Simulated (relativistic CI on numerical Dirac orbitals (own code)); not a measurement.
# Radial parameters of Bh¹³⁺

Calculated at this level of theory: Dirac-Coulomb-Breit CI, KLI orbitals optimised for each configuration, a model potential for QED, unscaled Slater integrals (own radial code, finite nucleus).

Slater integrals F^k, G^k are unscaled and averaged over j, outside the closed core [Xe] 4f14 5d10; ζ comes from projecting the Hamiltonian with its Breit term on Σ l·s of the shell.

- 5f8 6s2 6p6: F^2(5f,5f) = 137130, F^4(5f,5f) = 92211, F^6(5f,5f) = 68844, ζ(5f) = 10924 cm⁻¹; <r>(5f) = 0.7436, <r^2>(5f) = 0.6346 (bohr units).
- 5f9 6s2 6p5: F^2(5f,5f) = 136030, F^4(5f,5f) = 91400, F^6(5f,5f) = 68203, ζ(5f) = 10580, F^2(5f,6p) = 86385, G^2(5f,6p) = 42404, G^4(5f,6p) = 34412, ζ(6p) = 218230 cm⁻¹; <r>(5f) = 0.7495, <r^2>(5f) = 0.645, <r>(6p) = 1.127, <r^2>(6p) = 1.414 (bohr units).
- 5f9 6s 6p6: F^2(5f,5f) = 136380, F^4(5f,5f) = 91655, F^6(5f,5f) = 68405, ζ(5f) = 10769, G^3(5f,6s) = 57613 cm⁻¹; <r>(5f) = 0.7476, <r^2>(5f) = 0.6418, <r>(6s) = 0.9744, <r^2>(6s) = 1.053 (bohr units).

Averages of the first 5 configurations, taken without configuration mixing, which lowers the lowest level and can move excited configurations by several eV; other configurations of the list can lie among them:

```json
{"Configuration": "5f8 6s2 6p6", "Parity": "even", "States": "3003", "Average energy above the lowest level (eV)": "47.2"}
{"Configuration": "5f9 6s2 6p5", "Parity": "even", "States": "12012", "Average energy above the lowest level (eV)": "31.0"}
{"Configuration": "5f9 6s 6p6", "Parity": "odd", "States": "4004", "Average energy above the lowest level (eV)": "99.0"}
{"Configuration": "5f7 6s2 6p6 7s", "Parity": "odd", "States": "6864", "Average energy above the lowest level (eV)": "162.2"}
{"Configuration": "5f9 6p6 7s", "Parity": "odd", "States": "4004", "Average energy above the lowest level (eV)": "263.3"}
```

The calculation behind this took 1.3 s of wall time on one thread (processor not recorded).
